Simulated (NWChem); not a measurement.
System: GaH₂OF₃; SMILES of its parts O.[F][Ga]([F])[F]

Here is an NWChem input.

```
start job
memory heap 200 mb stack 900 mb global 1100 mb
geometry units angstroms noautoz
  Ga    -0.006907    -0.161006    -0.095038
  F      1.525532     0.428106    -0.708957
  F     -0.087520    -1.786253     0.519332
  F     -1.469885     0.571196    -0.724179
  O      0.046052     1.107468     1.510463
  H     -0.703923     1.715552     1.420386
  H      0.852662     1.639452     1.428235
end
basis spherical
  * library 6-31g*
end
dft
  xc xpbe96 cpbe96
  iterations 150
end
tddft
  nroots 6
  notriplet
end
task tddft energy
```

NWChem printed, in part:

```
             Northwest Computational Chemistry Package (NWChem) 7.3.0
             --------------------------------------------------------

 CS  symmetry detected

                             Geometry "geometry" -> ""
                             -------------------------

 Output coordinates in angstroms (scale by  1.889725989 to convert to a.u.)

  No.       Tag          Charge          X              Y              Z
 ---- ---------------- ---------- -------------- -------------- --------------
    1 Ga                  31.0000    -0.14247521    -0.17016169     0.00000000
    2 F                    9.0000    -0.79459783     0.46127202     1.49943476
    3 F                    9.0000     0.54815357    -1.76653410     0.00000000
    4 F                    9.0000    -0.79459783     0.46127202    -1.49943476
    5 O                    8.0000     1.40122032     1.17388745     0.00000000
    6 H                    1.0000     1.28817384     1.73991163    -0.77923167
    7 H                    1.0000     1.28817384     1.73991163     0.77923167

 Effective nuclear repulsion energy (a.u.)     431.7605970852

      Symmetry information
      --------------------

 Group name             Cs
 Group number              2
 Group order               2
 No. of unique centers     5

  pbe96 is a nonlocal functional; adding pw91lda local functional.

                                 NWChem DFT Module
                                 -----------------

 Summary of "ao basis" -> "ao basis" (spherical)
 ------------------------------------------------------------------------------
       Tag                 Description            Shells   Functions and Types
 ---------------- ------------------------------  ------  ---------------------
 Ga                          6-31g*                 12       32   5s4p3d
 F                           6-31g*                  6       14   3s2p1d
 O                           6-31g*                  6       14   3s2p1d
 H                           6-31g*                  2        2   2s

      Symmetry analysis of basis
      --------------------------

        a'         58
        a"         34

            General Information
            -------------------
          SCF calculation type: DFT
          Wavefunction type:  closed shell.
          No. of atoms     :     7
          No. of electrons :    68
           Alpha electrons :    34
            Beta electrons :    34
          Charge           :     0
          Spin multiplicity:     1
          Use of symmetry is: off; symmetry adaption is: on
          Maximum number of iterations: 150
          AO basis - number of functions:    92
                     number of shells:    40
          Convergence on energy requested:  1.00D-06
          Convergence on density requested:  1.00D-05
          Convergence on gradient requested:  5.00D-04

              XC Information
              --------------
          PerdewBurkeErnzerhof Exchange Functional  1.000
            Perdew 1991 LDA Correlation Functional  1.000 local
           PerdewBurkeErnz. Correlation Functional  1.000 non-local

             Grid Information
             ----------------
          Grid used for XC integration:  medium
          Radial quadrature: Mura-Knowles
          Angular quadrature: Lebedev.
          Tag              B.-S. Rad. Rad. Pts. Rad. Cut. Ang. Pts.
          ---              ---------- --------- --------- ---------
          Ga                  1.30      112           8.0       590
          F                   0.50       49          10.0       434
          O                   0.60       49           8.0       434
          H                   0.35       45          10.0       434
          Grid pruning is: on
          Number of quadrature shells:   398
          Spatial weights used:  Erf1

      Superposition of Atomic Density Guess
      -------------------------------------

 Sum of atomic energies:       -2296.81321169

      Non-variational initial energy
      ------------------------------

 Total energy =   -2297.191051
 1-e energy   =   -4066.804043
 2-e energy   =    1337.852395
 HOMO         =      -0.514480
 LUMO         =      -0.064228

      Symmetry analysis of molecular orbitals - initial
      -------------------------------------------------

  Numbering of irreducible representations:

     1 a'          2 a"

  Orbital symmetries:

[...]

                                NWChem TDDFT Module
                                -------------------

            General Information
            -------------------
           No. of orbitals :     184
            Alpha orbitals :      92
             Beta orbitals :      92
        Alpha frozen cores :       0
         Beta frozen cores :       0
     Alpha frozen virtuals :       0
      Beta frozen virtuals :       0
         Spin multiplicity :       1
    Number of AO functions :      92
        Use of symmetry is : off
      Symmetry adaption is : on
         Schwarz screening :  0.10D-07

              XC Information
              --------------
   PerdewBurkeErnzerhof Exchange Functional   1.00
     Perdew 1991 LDA Correlation Functional   1.00 local
    PerdewBurkeErnz. Correlation Functional   1.00 non-local

             TDDFT Information
             -----------------
          Calculation type : TDDFT
         Wavefunction type : Restricted singlets
          No. of electrons :      68
           Alpha electrons :      34
            Beta electrons :      34
              No. of roots :       6
          Max subspacesize :    5200
            Max iterations :     100
               Target root :       1
           Target symmetry : none
      Symmetry restriction : off
                 Algorithm : Optimal
        Davidson threshold :  0.10D-03

    6 smallest eigenvalue differences (eV)
--------------------------------------------------------
  No. Spin  Occ  Vir  Irrep   E(Occ)    E(Vir)   E(Diff)
--------------------------------------------------------
    1    1   34   35 a"       -0.298    -0.068     6.265
    2    1   33   35 a'       -0.303    -0.068     6.402
    3    1   32   35 a"       -0.306    -0.068     6.469
    4    1   31   35 a'       -0.308    -0.068     6.523
    5    1   30   35 a"       -0.308    -0.068     6.524
    6    1   29   35 a'       -0.316    -0.068     6.758
--------------------------------------------------------

  Entering Davidson iterations
  Restricted singlet excited states

  Iter   NTrls   NConv    DeltaV     DeltaE      Time
  ----  ------  ------  ---------  ---------  ---------
    1      6       0     0.18E+00   0.10+100        8.9
    2     12       0     0.60E-01   0.83E-02       10.5
    3     24       0     0.23E-01   0.13E-02       13.0
    4     36       0     0.91E-02   0.16E-03       13.5
    5     48       0     0.46E-02   0.29E-04       13.1
    6     60       0     0.20E-02   0.85E-05       12.9
    7     72       0     0.96E-03   0.13E-05       12.7
    8     84       2     0.40E-03   0.26E-06       13.0
    9     92       4     0.19E-03   0.38E-07       12.3
   10     96       5     0.11E-03   0.47E-08       10.2
   11     98       6     0.94E-04   0.97E-09        9.2
  ----  ------  ------  ---------  ---------  ---------
  Convergence criterion met

  Ground state a'      -2299.995937511645 a.u.

  ----------------------------------------------------------------------------
  Root   1 singlet a"             0.233563663 a.u.                6.3556 eV
  ----------------------------------------------------------------------------
     Transition Moments    X  0.00000   Y -0.00000   Z  0.04543
     Dipole Oscillator Strength                    0.0003213643
     Electric Quadrupole                           0.0000000000
     Magnetic Dipole                               0.0000002862
     Total Oscillator Strength                     0.0003216505

     Occ.   34  a"  ---  Virt.   35  a'  -0.99821 X
  ----------------------------------------------------------------------------
  Root   2 singlet a'             0.238922423 a.u.                6.5014 eV
  ----------------------------------------------------------------------------
     Transition Moments    X  0.00336   Y  0.13285   Z -0.00000
     Dipole Oscillator Strength                    0.0028131783
     Electric Quadrupole                           0.0000000296
     Magnetic Dipole                               0.0000003436
     Total Oscillator Strength                     0.0028135515

     Occ.   29  a'  ---  Virt.   35  a'   0.07431 X
     Occ.   31  a'  ---  Virt.   35  a'   0.10444 X
     Occ.   33  a'  ---  Virt.   35  a'   0.99027 X
  ----------------------------------------------------------------------------
  Root   3 singlet a"             0.241938274 a.u.                6.5835 eV
  ----------------------------------------------------------------------------
     Transition Moments    X  0.00000   Y  0.00000   Z  0.24664
     Dipole Oscillator Strength                    0.0098114773
     Electric Quadrupole                           0.0000000225
     Magnetic Dipole                               0.0000005408
     Total Oscillator Strength                     0.0098120406

     Occ.   30  a"  ---  Virt.   35  a'  -0.60031 X
     Occ.   32  a"  ---  Virt.   35  a'  -0.79634 X
     Occ.   32  a"  ---  Virt.   36  a'   0.05640 X
  ----------------------------------------------------------------------------
  Root   4 singlet a"             0.245302321 a.u.                6.6750 eV
  ----------------------------------------------------------------------------
     Transition Moments    X -0.00000   Y  0.00000   Z  0.43129
     Dipole Oscillator Strength                    0.0304187276
     Electric Quadrupole                           0.0000000356
     Magnetic Dipole                               0.0000000403
     Total Oscillator Strength                     0.0304188035

[...]
```

Level: PBE/6-31G* (spherical d), full TDDFT. All runs use the structure optimised with PBE0/def2-SVP.
